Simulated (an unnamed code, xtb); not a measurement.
One start relaxed at several levels (xtb for GFN2-xTB, else the unnamed code in def2-TZVP with def2 ECPs; correlated levels with the program's default frozen cores; the unnamed code runs unrestricted): SnH3 (intended: SMILES [SnH3]), all coordinates scaled by 1.25.

```xyz
4

Sn    -0.2567     0.3313    -0.6352
H      1.0761     1.5745     0.6825
H     -1.7978    -0.3750     0.8358
H      0.9785    -1.5307    -0.8831
```
Charge 0, spin multiplicity 2.

Bonds are judged by distance (1.2 times the sum of covalent radii, 1.32 for bridging hydrogen, 1.5 where pieces are held stiffly; atoms across a flat four-ring of two O, N, S or halogen bridges, and doubly bridged s-block atoms, are not joined).

The multiplicity alone is fixed; the levels may sit in different spatial states.

```csv
level,first stationary point,lowering from it (kcal/mol),final structure,point group,Sn–H bonds (Å),lowest mode (cm⁻¹),"rough cost (core-s, shared machine)"
GFN2-xTB,minimum,0.0,same bonds,C3v,1.795,588,-
HF,minimum,0.0,same bonds,C3v,1.711,707,50
CAM-B3LYP,minimum,0.0,same bonds,C3v,1.710,656,40
MP2,minimum,0.0,same bonds,C3v,1.691,640,80
CCSD(T),minimum,0.0,same bonds,C3v,…,…,700
```

Estimate the withheld CCSD(T) entries.


- CCSD(T), Sn–H bonds (Å): 1.705
- CCSD(T), lowest mode (cm⁻¹): 631

Spin–orbit coupling is left out, which matters for heavy atoms.
GFN2-xTB: This xTB method has no spin polarisation; the multiplicity only sets the occupations.
HF, CAM-B3LYP: At the end point <S²> = 0.75.
MP2, CCSD(T): At the end point <S²> of the reference = 0.75.
CCSD(T): Frozen orbitals beyond the core potentials: 4.
